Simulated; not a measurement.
# What each rung costs, and what it gives

Saddle point of C$_{3}$H$_{15}$NOSi, singlet (C₃H₁₀Si (C[SiH](C)C) + H₂O + NH₃ → C₃H₁₁NSi (C[Si](C)(C)N) + H₂O + H₂; bonds formed: Si1–N7, H2–H8, H6–O9; bonds broken: Si1–H2, H6–N7, H8–O9), PBE0-D4/def2-TZVP structure:

Si1  (-0.357, -0.221, -0.079)
H2  (0.957, -0.399, 1.390)
C3  (-1.414, -0.013, -1.654)
C4  (-1.045, 1.105, 1.053)
C5  (-0.564, -2.043, 0.311)
H6  (1.892, 0.841, -0.167)
N7  (1.255, 0.258, -0.917)
H8  (1.693, 0.283, 1.382)
O9  (2.548, 1.105, 1.021)
H10  (-1.107, -0.690, -2.459)
H11  (-2.462, -0.237, -1.431)
H12  (-1.387, 1.009, -2.049)
H13  (-2.026, 1.454, 0.720)
H14  (-0.369, 1.965, 1.074)
H15  (-1.117, 0.733, 2.076)
H16  (0.303, -2.608, -0.045)
H17  (-1.455, -2.458, -0.168)
H18  (-0.620, -2.200, 1.389)
H19  (1.100, 0.752, -1.790)
H20  (1.798, -0.574, -1.128)
H21  (2.378, 1.936, 1.472)
(Å)

Barriers are electronic and count from the start structure reached by relaxing down the imaginary mode.

Basis: as named in each row; cores frozen in the correlated methods. B3LYP uses VWN-RPA correlation. Extrapolation: Hartree–Fock as exp(−7.88 √X), correlation as X^−2.97.

Times are rough, for one single point on 4 threads of a shared host (AMD EPYC 7R13), with one NVIDIA H100 (or a share of it) where marked.

The estimate by CCSD(T) at an estimated basis limit (MP2 extrapolated from triple and quadruple zeta, plus CCSD(T) − MP2 in triple zeta) is 41.29 kcal/mol.

```json
{"method": "HF", "basis": "STO-3G", "time (s)": "under 1", "barrier (kcal/mol)": "72.36", "method less estimate": "31.07"}
{"method": "PBE-D4", "basis": "STO-3G", "time (s)": "under 1", "barrier (kcal/mol)": "6.49", "method less estimate": "-34.80"}
{"method": "SPW92", "basis": "def2-SVP", "time (s)": "under 1", "barrier (kcal/mol)": "14.17", "method less estimate": "-27.13"}
{"method": "B3LYP-D4", "basis": "6-31G", "time (s)": "1", "barrier (kcal/mol)": "29.08", "method less estimate": "-12.21"}
{"method": "PBE-D4", "basis": "def2-SVP", "time (s)": "1", "barrier (kcal/mol)": "27.41", "method less estimate": "-13.88"}
{"method": "PBE0-D4", "basis": "def2-SVP", "time (s)": "2", "barrier (kcal/mol)": "33.50", "method less estimate": "-7.79"}
{"method": "PBE0-D4", "basis": "def2-TZVPP", "time (s)": "3 (H100)", "barrier (kcal/mol)": "35.35", "method less estimate": "-5.94"}
{"method": "r2SCAN-D4", "basis": "def2-TZVPP", "time (s)": "3 (H100)", "barrier (kcal/mol)": "33.12", "method less estimate": "-8.18"}
{"method": "PBE-D4", "basis": "def2-TZVPP", "time (s)": "3 (H100)", "barrier (kcal/mol)": "30.40", "method less estimate": "-10.89"}
{"method": "BLYP-D4", "basis": "def2-TZVPP", "time (s)": "4 (H100)", "barrier (kcal/mol)": "34.27", "method less estimate": "-7.03"}
{"method": "B97M-V", "basis": "def2-TZVPP", "time (s)": "4 (H100)", "barrier (kcal/mol)": "38.91", "method less estimate": "-2.39"}
{"method": "SPW92", "basis": "def2-TZVPP", "time (s)": "5 (H100)", "barrier (kcal/mol)": "17.58", "method less estimate": "-23.71"}
{"method": "B3LYP-D4", "basis": "def2-TZVPP", "time (s)": "5 (H100)", "barrier (kcal/mol)": "38.40", "method less estimate": "-2.89"}
{"method": "wB97M-V", "basis": "def2-SVP", "time (s)": "6", "barrier (kcal/mol)": "37.14", "method less estimate": "-4.15"}
{"method": "r2SCAN0-D4", "basis": "def2-TZVPP", "time (s)": "6 (H100)", "barrier (kcal/mol)": "36.95", "method less estimate": "-4.34"}
{"method": "CAM-B3LYP-D4", "basis": "def2-TZVPP", "time (s)": "6 (H100)", "barrier (kcal/mol)": "39.50", "method less estimate": "-1.80"}
{"method": "BHLYP-D4", "basis": "def2-TZVPP", "time (s)": "7 (H100)", "barrier (kcal/mol)": "44.67", "method less estimate": "3.38"}
{"method": "wB97M-V", "basis": "def2-TZVPP", "time (s)": "7 (H100)", "barrier (kcal/mol)": "39.83", "method less estimate": "-1.46"}
{"method": "B2PLYP", "basis": "def2-TZVPP", "time (s)": "8 (H100)", "barrier (kcal/mol)": "41.99", "method less estimate": "0.70"}
{"method": "PBE-QIDH", "basis": "def2-TZVPP", "time (s)": "8 (H100)", "barrier (kcal/mol)": "39.23", "method less estimate": "-2.06"}
{"method": "CCSD(T)", "basis": "def2-SVP", "time (s)": "8 (H100)", "barrier (kcal/mol)": "45.32", "method less estimate": "4.02"}
{"method": "RPA on PBE", "basis": "def2-TZVPP", "time (s)": "9 (H100)", "barrier (kcal/mol)": "42.32", "method less estimate": "1.03"}
{"method": "wB97X-V", "basis": "def2-TZVPP", "time (s)": "11 (H100)", "barrier (kcal/mol)": "40.82", "method less estimate": "-0.47"}
{"method": "MP2", "basis": "def2-QZVPP", "time (s)": "14 (H100)", "barrier (kcal/mol)": "38.80", "method less estimate": "-2.49"}
{"method": "CCSD(T)", "basis": "def2-TZVPP", "time (s)": "33 (H100)", "barrier (kcal/mol)": "42.03", "method less estimate": "0.73"}
```

All methods are single points on the PBE0-D4 structures.

No T1 diagnostic of these runs exceeds 0.011.
